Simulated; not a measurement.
Molecule: H$_{3}$B$_{2}$O, charge -1, multiplicity 1. 
Coordinates optimised at B3LYP-D3(BJ)/def2-TZVP:
SMILES: [BH-]OB
```xyz
6

O     -0.0752    -0.0530    -0.0081
B     -1.1903    -0.8293    -0.0777
H     -1.6404    -0.9247     1.0740
B      1.0276     0.6898    -0.0743
H      0.9423     1.8780    -0.2828
H      2.1132     0.1678     0.0332
```
Charge -1, spin multiplicity 1.

Basis-set convergence of Hartree-Fock and CCSD correlation energies (hartree) with the program. Frozen core in correlated methods unless marked; unrestricted references for open shells; no spin-orbit coupling. No relativistic terms.

In both bases the restricted Hartree-Fock reference is not the lowest determinant (it has a triplet instability), so the HF energies are those of the restricted solution. The T1 diagnostic of CCSD in the largest basis is 0.034, which is high, so the coupled-cluster rows are less sure than usual.

| basis | functions | E(HF) | E(corr, CCSD) |
|---|---|---|---|
| aug-cc-pVDZ | 96 | -125.94761 | -0.41906 |
| aug-cc-pVTZ | 207 | (withheld) | (withheld) |

Q: Some entries are withheld; supply them.

A: 
- aug-cc-pVTZ, E(HF): -125.98863
- aug-cc-pVTZ, E(corr, CCSD): -0.48883
